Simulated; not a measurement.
Harmonic frequencies (cm⁻¹) at PBE0-D4/def2-TZVP from the program: 152, 255, 290, 360, 467, 498, 595, 763, 841, 868, 953, 1154, 1511, 2321, 2649.

Each molecule was computed in one conformer, which needn't be the lowest.

Q: Which molecule is it?
A. `FB[AsH2]`
B. `F[SiH]1N=C1S`
C. `FC1=N[SiH2]S1`
D. `OB(Cl)C=S`

A: B.

Wall-clock times of runs on species here: PBE0-D4/def2-TZVP vibrational analysis (4 runs), 47 s to 2.5 min each. They ran on 2 to 4 threads of Arm Neoverse V1 or Arm Neoverse V2 (where recorded). Some shared hosts; development build.
